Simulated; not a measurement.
Program: an electronic-structure code.

Input:

```yaml
crystal:
  periodic: [false, false, false]
  atoms:
    - { symbol: Si, position_ang: [-0.020185, -0.025904, 0.014807] }
    - { symbol: O, position_ang: [-0.044181, -0.098164, 1.613437] }
    - { symbol: H, position_ang: [-0.830636, -0.156399, 2.132684] }
    - { symbol: F, position_ang: [1.477103, 0.015496, -0.467965] }
    - { symbol: F, position_ang: [-0.760538, 1.256696, -0.536571] }
    - { symbol: F, position_ang: [-0.729462, -1.273125, -0.647791] }
basis:
  gaussian: { orbitals: def2-SVP }
hamiltonian:
  xc: hf
md:
  timestep: 0.5
  n_steps: 25
  ensemble: nvt_langevin
  temperature: 500.0
  initial_velocities: maxwell_boltzmann
  seed: 200279
  friction: 0.01
  masses: [{ species: Si, mass: 0.0 }]
```

Run as:

```bash
$ dft run input.yaml --threads 1 --pin off --max-ram 2048MiB --backend cpu --events-out ev --progress --plain --runs-dir out
```

Q: What does the program answer?

A: The program refused the input.

```
Error: invalid value for `md.masses[].mass`: must be finite and > 0; got 0 u
```

Run time: the run behind this (6 atoms in its input) lasted 0.05 s of wall time on one thread of AMD EPYC 9B45 (Zen 5). The host was shared with other jobs. The program was a development build.
